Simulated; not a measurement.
Species: Ra85+. Configuration: [He] 2s1 (the NIST ground configuration). Method: Dirac Kohn-Sham, PBE, spin-unpolarised, spherical densities, finite nucleus; Fermi nuclear charge, rms radius 5.7211 fm; computed with a radial shooting solver on a logarithmic mesh with Libxc functionals.

Unscreened Slater integrals over Kohn-Sham orbitals (hartree). Large and small components are both included. Empty in this configuration: 2p1/2.

integral          value
F0(2s1/2,2s1/2)  15.674
F0(2s1/2,1s1/2)  22.936
G0(2s1/2,1s1/2)  3.0403
F0(2s1/2,2p1/2)  17.121
G1(2s1/2,2p1/2)  8.4141
F0(1s1/2,1s1/2)  66.022
F0(1s1/2,2p1/2)  27.357
G1(1s1/2,2p1/2)  4.5587
F0(2p1/2,2p1/2)  19.598

Cost: the run behind this needed 0.05 s (wall time) on one thread (processor not recorded).
